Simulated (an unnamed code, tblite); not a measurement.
Species of one formula, C10H16CrN2O2 (quintet), each relaxed with PBE-D4/def2-SVP in the unnamed code.

The xTB rows come from tblite. B3LYP takes the VWN-RPA correlation. Correlated methods freeze 19 core orbitals; core or outer-core shells of Cr are correlated, in sets that lack core-valence functions. Single mean-field runs in def2-TZVP are fitted with def2-universal-jkfit.

Run but left out: HF/STO-3G (A: ⟨S²⟩ 6.31, where a pure state has 6.00).

Other spin states weren't relaxed.

A: trans-Cr(acnac)2 (C₁₀H₁₆CrN₂O₂)

Cartesian coordinates in Å:
```
C -0.596 1.156 2.643
C -1.587 1.229 3.783
C 0.602 1.887 2.704
C 1.605 1.895 1.693
C 2.845 2.736 1.907
C 0.598 -1.158 -2.642
C 1.588 -1.232 -3.781
C -0.601 -1.890 -2.703
C -1.604 -1.896 -1.692
C -2.847 -2.731 -1.909
Cr 0.001 -0.001 0.000
N 1.493 1.192 0.572
N -1.492 -1.193 -0.571
O -0.952 0.391 1.663
O 0.953 -0.393 -1.662
H -1.250 1.887 4.604
H -2.564 1.593 3.402
H -1.766 0.209 4.184
H 0.780 2.500 3.598
H 2.822 3.280 2.869
H 2.954 3.480 1.090
H 3.753 2.098 1.889
H 2.294 1.294 -0.066
H 1.254 -1.895 -4.600
H 1.764 -0.214 -4.187
H 2.567 -1.591 -3.399
H -0.779 -2.503 -3.596
H -2.808 -3.305 -2.853
H -3.749 -2.083 -1.934
H -2.985 -3.447 -1.072
H -2.293 -1.294 0.067
```

B: cis-Cr(acnac)2 (C10H16CrN2O2)

```xyz
31

C     0.938   -0.128    2.852
C     1.970    0.292    3.874
C    -0.140   -0.949    3.236
C    -1.158   -1.398    2.356
C    -2.258   -2.279    2.911
C     1.374    1.497   -2.214
C     2.534    2.371   -2.633
C     0.405    1.111   -3.161
C    -0.717    0.292   -2.872
C    -1.675   -0.047   -3.994
Cr    0.081    0.047    0.022
N    -1.195   -1.080    1.061
N    -0.967   -0.199   -1.657
O     1.134    0.316    1.661
O     1.362    1.158   -0.973
H     1.765   -0.107    4.884
H     2.975   -0.047    3.545
H     2.014    1.400    3.920
H    -0.199   -1.266    4.286
H    -2.127   -2.484    3.989
H    -2.285   -3.251    2.374
H    -3.250   -1.798    2.768
H    -2.008   -1.500    0.591
H     2.496    2.657   -3.700
H     2.550    3.288   -2.008
H     3.487    1.839   -2.432
H     0.523    1.466   -4.194
H    -1.389    0.432   -4.948
H    -2.705    0.279   -3.738
H    -1.710   -1.145   -4.157
H    -1.824   -0.768   -1.648
```

Question: Estimate their order by electronic energy at RPA@PBE/def2-TZVP, counted from the lowest.

Answer: A (0.00) < B (0.13), in eV.

Question: Do the other levels pick the same lowest one?

Answer: All that were run do. Energies above each level's lowest (eV):

```csv
level,A,B
GFN1-xTB,0.00,0.13
GFN2-xTB,0.00,0.12
HF/def2-TZVP,0.00,0.12
PBE-D4/def2-SVP,0.00,0.15
PBE-D4/def2-TZVP,0.00,0.12
r2SCAN-D4/def2-TZVP,0.00,0.13
B3LYP-D4/def2-TZVP,0.00,0.13
PBE0-D4/def2-SVP,0.00,0.15
PBE0-D4/def2-TZVP,0.00,0.13
RPA@PBE/def2-TZVP,0.00,0.13
MP2/def2-TZVP,0.00,0.14
```
Point groups (tolerance 0.1 Å): A not assigned, B not assigned. A and B have the same bonds, so they are conformers or stereoisomers.

Cost: timed runs behind this (inputs of 31 atoms), on AMD EPYC 7R13. Among them: PBE0-D4/def2-TZVP single point in the unnamed code (2 runs), 3.6 to 5.5 s each on one NVIDIA H100 GPU, with 2 threads; PBE-D4/def2-SVP single point in the unnamed code (2 runs), 5.5 s each on one NVIDIA H100 GPU, with 2 threads; PBE-D4/def2-TZVP single point in the unnamed code (2 runs), 5.5 to 6 s each on one NVIDIA H100 GPU, with 2 threads; MP2/def2-TZVP single point in the unnamed code (2 runs), 6 to 8 s each on one NVIDIA H100 GPU, with 2 threads; r2SCAN-D4/def2-TZVP single point in the unnamed code (2 runs), 6.5 to 7.5 s each on one NVIDIA H100 GPU, with 2 threads. The hosts and some GPUs were shared with other jobs. The unnamed code was a development build.
